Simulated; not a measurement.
Calculated with an electronic-structure code (gas phase, PBE0-D4/def2-TZVP geometries, no zero-point term in ΔE). CCSD(T)/CBS adds triple-zeta CCSD(T) − MP2 to the extrapolated MP2 energy (def2 sets, frozen cores). Functionals use def2-TZVPP. B3LYP here is the variant with VWN-RPA as its local correlation; programs differ in this. Elements past krypton have def2 core potentials. For Br, In outer-core shells are correlated without core-valence functions, which leaves a few kJ/mol of doubt a bond. Scalar relativity is left out up to krypton. Each species was taken in one conformer, which may not be the lowest.

`[SiH3][O][In]([SH])[Br]` + `CB(C)Cl` → `[CH3][In]([SH])[Br]` + `CB(Cl)O[SiH3]`  (redistribution)

```
             level  ΔE (kJ/mol)  difference from CCSD(T)/CBS
         r2SCAN-D4        -86.1                         -3.9
          B3LYP-D4        -88.5                         -6.3
           ωB97X-V        -83.7                         -1.5
            B2PLYP        -86.1                         -3.9
               PBE        -86.8                         -4.6
              PBE0        -88.6                         -6.4
             B3LYP        -87.8                         -5.6
     HF/def2-TZVPP        -83.3                         -1.1
SCS-MP2/def2-QZVPP        -82.6                         -0.4
     MP2/CBS(def2)        -84.3                         -2.1
       CCSD(T)/CBS        -82.2                            0
```

Largest T1 diagnostic among the species: 0.013.

In def2-TZVPP, CCSD(T) changes the Hartree–Fock value by −3.3 kJ/mol (the triples alone add +0.1 kJ/mol) and MP2 changes it by −5.4 kJ/mol.

CCSD(T)/CBS has its own doubt, a few kJ/mol and more with outer-core shells, so smaller differences from it don't rank the levels.

Wall times of runs on species here (8 to 11 atoms): PBE0-D4/def2-TZVPP single point (4 runs), 1.9 to 8.6 s each on 2 to 4 threads; B3LYP-D4/def2-TZVPP single point (4 runs), 3 to 12 s each on 2 to 4 threads; PBE0-D4/def2-TZVP relaxation (4 runs), 23 to 61 s each on 2 to 4 threads, plus one NVIDIA H100 GPU for one of the runs; PBE0-D4/def2-TZVP vibrational analysis (3 runs), 86 s to 5 min each on 4 threads. They ran on AMD EPYC 7R13 or Arm Neoverse V1 (where recorded). Some hosts and some GPUs were shared, so the times are rough. The program was a development build.
